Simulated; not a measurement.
Total energies of MoO2(CH3)2 (C₂H₆MoO₂) from the program at PBE0-D4/def2-TZVP, gas phase (1 Eh = 27.2114 eV = 2625.5 kJ/mol). The reference geometry is relaxed at r2SCAN-D4/def2-SVP.

```xyz
11

Mo    0.2749    0.5343    0.5150
O     1.2424    0.1823    1.8513
O    -0.0205    2.1934    0.4386
C    -1.5562   -0.4624    0.7354
H    -2.0680   -0.2021    1.6760
H    -1.3620   -1.5503    0.7312
H    -2.2139   -0.1953   -0.1106
C     1.2964   -0.0429   -1.2224
H     0.6348    0.1360   -2.0894
H     1.5427   -1.1173   -1.1535
H     2.2294    0.5243   -1.3716
```

```
                state   geometry  energy (Eh)
     charge 0 singlet  reference   -298.39173
     charge 1 doublet  reference   -298.00403
free Mo atom (septet)          –    -68.10433
free O atom (triplet)          –    -75.01860
free C atom (triplet)          –    -37.80537
free H atom (doublet)          –     -0.50104
```

In the def2 sets Mo takes a core potential; there is no spin–orbit coupling.

(1) Work out the vertical ionisation energy to the doublet.

(2) What is the binding energy per atom against free atoms?

(1) E(charge 1 doublet) − E(charge 0 singlet) = -298.00403 − (-298.39173) = 0.38770 Eh = 10.55 eV. For comparison, −ε of the highest occupied level is 8.63 eV at this level, 1.92 eV less.

(2) Atoms: 1 × (-68.10433) + 2 × (-75.01860) + 2 × (-37.80537) + 6 × (-0.50104) = -296.75851 Eh. Binding: -296.75851 − (-298.39173) = 1.63322 Eh = 44.44 eV, or 4.04 eV for each of 11 atoms (no zero-point energy, no counterpoise term).

Of two timed runs behind this (PBE0-D4/def2-TZVP single point; inputs of 11 atoms), the shorter needed 2.6 s of wall time and the longer 13 s, on 4 threads of Arm Neoverse V2. Launch command: `dft run in.yaml --threads 4 --pin off --events-out ev --progress --plain --max-ram 3916MiB`. The hosts were shared with other jobs. The program was a development build.
